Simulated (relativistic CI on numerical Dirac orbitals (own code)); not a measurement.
**Electric-dipole transitions in Lv LXXXVIII**

Method of calculation: Dirac-Coulomb-Breit CI, orbitals from a KLI potential per configuration, model QED, unscaled Slater integrals (own radial code, finite nucleus).

Configuration list (outside the closed core [Ar]): 3d10.4s, 3d10.4p, 3d10.4d, 3d10.4f, 3d10.5s, 3d10.5p, 3d9.4s2, 3d10.5d, 3d10.5f, 3d9.4p2, 3d8.4s.4p2, 3d10.5g, 3d9.4s.4p, 3d9.4p.4d, 3d10.6s, 3d8.4s.4d2. Levels of other configurations are missing.

| λ vac (Å) | Lower | Upper | A (s⁻¹) | log gf | S velocity/length |
| --- | --- | --- | --- | --- | --- |
| 4.1437 | 3d10.4d 2D_3/2 [4] | 3d10.5f 2F°_5/2 [20] | 1.47e+14 | 0.35 | 0.98 |
| 4.3964 | 3d10.4d 2D_5/2 [5] | 3d10.5f 2F°_7/2 [21] | 1.59e+14 | 0.57 | 0.99 |
| 4.7795 | 3d10.4f 2F°_5/2 [6] | 3d10.5g 2G_7/2 [22] | 2.72e+14 | 0.87 | 1.00 |
| 4.8741 | 3d10.4f 2F°_7/2 [7] | 3d10.5g 2G_9/2 [23] | 2.75e+14 | 0.99 | 0.99 |
| 8.1088 | 3d9.4p2 2D_5/2 [17] | 3d9.4p.4d 2D°_5/2 [53] | 6.45e+13 | 0.58 | 0.98 |
| 8.1401 | 3d9.4p2 2D_5/2 [17] | 3d9.4p.4d 2F°_7/2 [52] | 6.27e+13 | 0.70 | 1.00 |
| 8.1738 | 3d9.4p2 2G_9/2 [41] | 3d9.4p.4d 2H°_11/2 [105] | 4.86e+13 | 0.77 | 0.99 |
| 8.1822 | 3d10.4p 2P°_1/2 [2] | 3d10.4d 2D_3/2 [4] | 4.67e+13 | 0.27 | 1.01 |
| 8.5669 | 3d9.4s.4p 4D°_5/2 [11] | 3d9.4p2 4D_7/2 [38] | 3.11e+13 | 0.44 | 1.01 |
| 8.5690 | 3d9.4s2 2D_5/2 [10] | 3d9.4s.4p 2D°_5/2 [37] | 5.53e+13 | 0.56 | 1.00 |
| 8.5908 | 3d9.4s2 2D_5/2 [10] | 3d9.4s.4p 2P°_3/2 [36] | 5.56e+13 | 0.39 | 1.02 |
| 8.5963 | 3d9.4s2 2D_3/2 [19] | 3d9.4s.4p 2F°_5/2 [59] | 5.51e+13 | 0.56 | 1.02 |
| 8.6031 | 3d9.4s2 2D_5/2 [10] | 3d9.4s.4p 2F°_7/2 [35] | 5.54e+13 | 0.69 | 1.02 |
| 8.6132 | 3d9.4s.4p 2F°_5/2 [25] | 3d9.4p2 2G_7/2 [74] | 4.00e+13 | 0.55 | 1.04 |
| 8.6161 | 3d9.4s.4p 2F°_7/2 [12] | 3d9.4p2 2G_9/2 [41] | 4.00e+13 | 0.65 | 1.04 |
| 8.6700 | 3d10.4s 2S_1/2 [1] | 3d10.4p 2P°_3/2 [3] | 4.10e+13 | 0.27 | 0.99 |
| 8.7202 | 3d9.4s.4p 2F°_7/2 [35] | 3d9.4p2 4F_9/2 [94] | 4.14e+13 | 0.67 | 1.04 |
| 17.085 | 3d10.5p 2P°_1/2 [9] | 3d10.5d 2D_3/2 [16] | 1.43e+13 | 0.40 | 1.03 |
| 18.117 | 3d10.5s 2S_1/2 [8] | 3d10.5p 2P°_3/2 [15] | 1.19e+13 | 0.37 | 1.01 |
| 24.278 | 3d10.4p 2P°_3/2 [3] | 3d10.4d 2D_5/2 [5] | 2.62e+12 | 0.14 | 1.02 |

Terms are leading LS components. Brackets give the number of a level in order of energy, since labels repeat. The list gives strong lines, with weight on those to low levels, among the lowest 171 of 912 levels, so that lines to higher ones, which can be the strongest, are missing. Levels whose partners in the same complex of configurations lie outside the list can be far off, and so can their lines. Rates are taken at the computed energies, electric ones in the length gauge. A velocity-to-length ratio far from 1 marks an uncertain rate.

At this charge energies of transitions that change n are usually good to better than 1 %, and those within a shell (Δn = 0) to a few per cent.

LS names give the leading component of a level, which can be under half, so a name can repeat, a term be missing and a line seem to break the LS rules.

The run behind this needed 1.2 s of wall time on one thread (processor not recorded).
